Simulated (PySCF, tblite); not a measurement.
Structures optimised with GFN2-xTB, isolated species. One conformer each, none proved a minimum here. Atom numbers follow the mapped SMILES.

Task: Order the C–C distances, shortest first.
A. C3–C7 in `[CH2:1]=[CH:2][C@H:3]1[CH2:4][P@@H+:5]([CH3:6])[CH2:7]1` (charge +1) with C1–C2–C3–C4 123°, C2–C3–C4–P5 132°, C3–C4–P5–C6 -129°, C4–P5–C7–C3 10°, C2–C3–C7–P5 -132°
B. C5–C6 in `[CH3:1][P+:2]1([CH3:3])[CH:4]=[CH:5][CH2:6][CH2:7]1` (charge +1)
C. C1–C2 in `[CH3:1][CH2:2][CH2:3][NH2+:4][CH3:5]` (charge +1) with C1–C2–C3–N4 180°, C2–C3–N4–C5 180°
D. C2–C3 in `[CH3:1][C:2]#[C:3][P@:4]1(=[O:5])[C:6]([CH3:7])=[C:8]1[CH2:9][CH3:10]` with C6–C8–C9–C10 -1°
E. C6–C7 in `[CH3:1][CH:2]1[CH:3]=[CH:4][PH:5][CH:6]=[CH:7]1` with C1–C2–C3–C4 82°, C3–C4–P5–C6 34°, C4–P5–C6–C7 -34°, C1–C2–C7–C6 -82°
F. C4–C5 in `[C-:1]#[N+:2][C:3]#[C:4][CH3:5]`

Result: D (1.205 Å), E (1.326 Å), F (1.440 Å), B (1.491 Å), C (1.526 Å), A (1.563 Å).

- 1.205 Å: drawn triple, both ends alkyne carbon
- 1.326 Å: drawn double, both ends alkene CH carbon, in a 6-membered ring
- 1.440 Å: drawn single, alkyne carbon to propargylic carbon
- 1.491 Å: drawn single, alkene CH carbon to allylic carbon, in a 5-membered ring
- 1.526 Å: drawn single, methyl carbon to chain CH2 carbon
- 1.563 Å: drawn single, allylic carbon to sp3 carbon bound to phosphorus, in a 4-membered ring

Task: Order these C–C–C angles, narrowest first.
A. C1–C2–C3 in `[CH3:1][CH2:2][CH2:3][NH2+:4][CH3:5]` (charge +1) with C1–C2–C3–N4 180°, C2–C3–N4–C5 180°
B. C4–C5–C6 in `[CH3:1][P+:2]1([CH3:3])[CH:4]=[CH:5][CH2:6][CH2:7]1` (charge +1)
C. C2–C7–C6 in `[CH3:1][CH:2]1[CH:3]=[CH:4][PH:5][CH:6]=[CH:7]1` with C1–C2–C3–C4 82°, C3–C4–P5–C6 34°, C4–P5–C6–C7 -34°, C1–C2–C7–C6 -82°
D. C3–C4–C5 in `[C-:1]#[N+:2][C:3]#[C:4][CH3:5]`
E. C8–C9–C10 in `[CH3:1][C:2]#[C:3][P@:4]1(=[O:5])[C:6]([CH3:7])=[C:8]1[CH2:9][CH3:10]` with C6–C8–C9–C10 -1°
F. C6–C7–C8 in `[CH:1]#[C:2][Si@:3]1([F:4])[CH2:5][CH:6]=[C:7]1[CH2:8][F:9]` with C6–C7–C8–F9 -138°

Result: A (110.3°), E (112.6°), B (118.6°), C (123.1°), F (129.2°), D (180.0°).

These are computed values.
